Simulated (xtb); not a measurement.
C4H6Cl2N2Pd (SMILES CC#[N]->[Pd]([Cl])([Cl])<-[N]#CC), singlet, geometry from GFN2-xTB (such geometries of metal compounds can be far from the true shape).

Here is a job for xtb.
```
$ xtb mol.xyz --gfn 1 --json

# file mol.xyz
15

Pd     0.00017962    -0.00005510    -0.00033344
Cl     2.11649352    -0.89174405    -0.04805948
Cl    -2.11625987     0.89156516     0.05171856
C      1.70141197     4.09531329     0.01423562
C      1.15768074     2.77438347     0.00979306
N      0.71893851     1.71143812     0.00669387
H      2.18207314     4.29497497    -0.94343071
H      2.43887531     4.18367216     0.81195712
H      0.90197081     4.81832869     0.17627074
C     -1.70307113    -4.09460233    -0.01623726
C     -1.15764434    -2.77437072    -0.01252007
N     -0.71862667    -1.71154519    -0.00797877
H     -2.60254341    -4.11968066     0.59888922
H     -0.96861817    -4.79376175     0.38357361
H     -1.95643841    -4.38155086    -1.03675983
```

Question: Give the total energy at the level xtb 6.7.1 with GFN1-xTB.

Answer: -31.0589 Eh

Question: Estimate the partial charges in atom order that GFN1-xTB returns for this input.

Answer: Pd1 0.32, Cl2 -0.42, Cl3 -0.42, C4 -0.08, C5 0.23, N6 -0.14, H7 0.08, H8 0.08, H9 0.08, C10 -0.08, C11 0.23, N12 -0.14, H13 0.08, H14 0.08, H15 0.08

Question: Estimate the dipole moment that GFN1-xTB returns for this input.

Answer: 0.02 D

Question: Predict the HOMO-LUMO gap from GFN1-xTB.

Answer: 3.24 eV
